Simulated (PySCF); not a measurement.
**TDDFT excited states: C6H9NS**

Compound: C6H9NS.
Numbering: `[CH3:1][C:2]#[C:3][C:4](=[S:5])[N:6]([CH3:7])[CH3:8]` (hydrogens: H9, H10, H11 on C1; H12, H13, H14 on C7; H15, H16, H17 on C8)

Cartesian coordinates in Å at the GFN2-xTB level; atoms count from 1:
```
atom  x, y, z in Å
C1     3.4848    0.7870    0.3157
C2     2.1592    0.2364    0.4459
C3     1.0376   -0.1978    0.5331
C4    -0.1927   -0.8528    0.7545
S5    -0.1682   -2.2044    1.7153
N6    -1.3024   -0.3563    0.1848
C7    -1.2904    0.8185   -0.6469
C8    -2.5892   -0.9712    0.3677
H9     3.4726    1.6743   -0.3173
H10    4.1481    0.0428   -0.1245
H11    3.8679    1.0556    1.2998
H12   -1.6605    0.5736   -1.6466
H13   -1.9379    1.5887   -0.2181
H14   -0.2776    1.2083   -0.7269
H15   -2.9999   -1.2800   -0.5967
H16   -2.4775   -1.8444    1.0083
H17   -3.2810   -0.2663    0.8352
```

Computed with TDDFT CAM-B3LYP/def2-SVPD, vertical, gas phase, core orbitals frozen in the response (PySCF 2.14.0, density-fitted response routines). GFN2-xTB frequencies show an imaginary mode (40i cm⁻¹), so this geometry is no minimum at that level.

Task: What does the calculation give for the low-lying excited states?

Result: 

| state | E (eV) | λ (nm) | f | \|μ\| (D) | symmetry | main configurations (H = HOMO, L = LUMO) |
| --- | --- | --- | --- | --- | --- | --- |
| S1 | 2.92 | 425.2 | 0.0000 | 0.05 | – | H→L (98%) |
| S2 | 4.40 | 281.8 | 0.185 | 3.33 | A′ | H-1→L (92%) |
| S3 | 5.10 | 243.3 | 0.0011 | 0.24 | – | H-3→L (95%) |
| S4 | 5.48 | 226.3 | 0.138 | 2.58 | A′ | H-2→L (68%), H→L+3 (17%) |
| S5 | 5.72 | 216.6 | 0.0056 | 0.51 | A′ | H→L+1 (76%) |
| S6 | 6.00 | 206.8 | 0.027 | 1.08 | A″ | H-1→L+1 (71%), H-1→L+3 (10%), H-1→L+4 (8%) |
| S7 | 6.02 | 205.8 | 0.260 | 3.37 | A′ | H→L+3 (62%), H-2→L (14%) |
| S8 | 6.22 | 199.4 | 0.028 | 1.09 | A″ | H-1→L+3 (60%), H-1→L+2 (12%) |

Triplets (Tamm–Dancoff): T1 2.64 eV, H→L (98%); T2 2.75 eV, H-1→L (96%); T3 4.25 eV, H-2→L (91%).

The lowest singlet comes at 425 nm (281 kJ/mol) in the visible; it is dark (f under 0.0005); its leading configuration is HOMO→LUMO (98%). The most intense listed level is S7 at 6.02 eV (206 nm, f = 0.260), 3.11 eV above S1. Löwdin shares by element: HOMO sulfur 70%, carbon 20% or more; LUMO carbon 40% or more, sulfur 24%, nitrogen 13% (atoms not listed hold the other 23%). The oscillator strengths of these states sum to 0.644; summed over the whole spectrum of an exact calculation they would give the number of electrons, 68 (Thomas–Reiche–Kuhn). Weighted by f, the mean energy of these states is 5.44 eV. The listed states span 3.30 eV, and the widest gap between neighbours is 1.48 eV (S1 to S2). S1 lies in the visible range (380 to 750 nm), at 425 nm, dark in the vertical dipole picture (f under 0.0005); light of that wavelength is violet, and its complementary colour is yellow-green; a Tamm–Dancoff triplet lies at 470 nm, without intensity as long as spin–orbit coupling is left out. Symmetry labels in Cs follow from the direction of the transition dipole and are given only for states with f of 0.002 or more. The window holds the lowest 8 singlets.

One conformer stands for the species.

The TDDFT CAM-B3LYP/def2-SVPD run behind this (17 atoms in its input) needed 94 s on one thread of Arm Neoverse N1, with a peak memory of 1 GiB. The host was shared, so the time is rough.
